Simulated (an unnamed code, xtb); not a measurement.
Ligand exchange: RbBr + LiI → RbI + LiBr

Species: RbBr, singlet; LiI, singlet; RbI, singlet; LiBr, singlet. The partners trade Br for I: Rb–Br and Li–I bonds give way to Rb–I and Li–Br.

Shapes, held fixed at every level: measured bond length; LiBr from PBE0-D4/def2-TZVP. Programs: unnamed code, xtb 6.7.1. Electronic energies: no zero-point or thermal term.

| level | kind | ΔE (kJ/mol) | core time (sum over the molecules) |
| --- | --- | --- | --- |
| GFN1-xTB | semi-empirical | +21.8 | – |
| HF/3-21G | Hartree–Fock | -31.4 | 3.8 s |
| SVWN5/STO-3G | LDA | -61.6 | 4.6 s |
| PBE/STO-3G | GGA | -59.0 | 7.8 s |
| revPBE/STO-3G | GGA | -59.1 | 7.4 s |
| wB97X/STO-3G | range-separated hybrid | -56.2 | 36 s |
| CCSDT/STO-3G | coupled cluster or CI | -45.9 | 4.3 s |
| PBE0/def2-SVP | global hybrid | -11.7 | 17 s |

PBE0/def2-SVP gives ΔE = -11.7 kJ/mol; the levels span -61.6 to +21.8. They disagree on the sign: 1 of 8 are positive. The median of the levels is -51.1. No measured value is set beside it here. For atoms past krypton def2 sets carry core potentials with scalar relativity. All-electron rows are non-relativistic unless named. Relativity is left out for Br. Outer-core shells of Br, I, Li, Rb are correlated, in sets that cover them unevenly. PBE0/def2-SVP lies outside the range of all other levels here, so it shouldn't be taken on trust. Core time is wall time times threads, on shared x86 and Arm servers, and rough. Rows in sets without polarisation functions are far from converged.

Run times: 85 timed runs behind this, on 1 to 2 threads of various AMD EPYC, Arm Neoverse and Intel Xeon processors (where recorded). For example: PBE0-D4/def2-TZVP vibrational analysis in the unnamed code, 4 s on 2 threads. The times give a sense of scale, and aren't a controlled comparison. Some hosts were shared, and the unnamed code was a development build.
